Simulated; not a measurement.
Abstraction of Cl: Si2H3Cl3 + In(CH3)Cl → Si2H3Cl2 + In(CH3)Cl2

Species: Si2H3Cl3 `Cl[SiH2][SiH](Cl)Cl`, singlet; In(CH3)Cl, doublet; Si2H3Cl2 `Cl[SiH][SiH2]Cl`, doublet; In(CH3)Cl2, singlet. A radical takes Cl: the energy is the difference in strength between the Si–Cl bond broken and the In–Cl bond made.

Shapes, held fixed at every level: PBE0-D4/def2-TZVP. Flexible molecules stand in one conformer, not always the lowest. Programs: an electronic-structure code. Electronic energies: no zero-point or thermal term.

**Question.** Estimate ΔE of this reaction.

**Answer.** The highest level, CCSD(T)/def2-TZVPP, gives ΔE = +59.1 kJ/mol; the levels span +45.7 to +67.2. The column of differences is taken from that level and isn't an error. No measured value is set beside it here. Open shells run unrestricted. For atoms past krypton def2 sets carry core potentials with scalar relativity. Outer-core shells of In are correlated in most correlated rows, in sets that cover them unevenly. Core time is wall time times threads, on shared x86 and Arm servers, and rough.

| level | kind | ΔE (kJ/mol) | less CCSD(T)/def2-TZVPP | core time (sum over the molecules) |
| --- | --- | --- | --- | --- |
| SPW92/def2-TZVPP | LDA | +67.2 | +8.1 | 16 s |
| PBE0-D4/def2-TZVPP | global hybrid | +61.9 | +2.8 | 41 s |
| wB97M-V/def2-TZVPP | range-separated hybrid | +66.5 | +7.4 | 2.3 min |
| wB97X-V/def2-TZVPP | range-separated hybrid | +59.1 | 0.0 | 100 s |
| B2PLYP/def2-TZVPP | double hybrid | +64.8 | +5.7 | 60 s |
| CCSD/def2-SVP | coupled cluster or CI | +45.7 | -13.4 | – |
| CCSD/def2-TZVPP | coupled cluster or CI | +58.9 | -0.2 | – |
| CCSD(T)/def2-TZVPP | coupled cluster or CI | +59.1 | 0.0 | 18 min |

Timing: 31 timed runs behind this (inputs of 6 to 8 atoms) took 0.8 s to 3.1 min of wall time each (median 6 s), on 2 to 4 threads of Arm Neoverse V1 or Intel Xeon Platinum 8581C (where recorded). Of these: PBE0-D4/def2-TZVPP single point (4 runs), 2.5 to 5.5 s each; PBE0-D4/def2-TZVP vibrational analysis (3 runs), 53 s to 1.7 min each. Each time covers all that its run computed. Some hosts were shared, so the times are rough. The program was a development build.
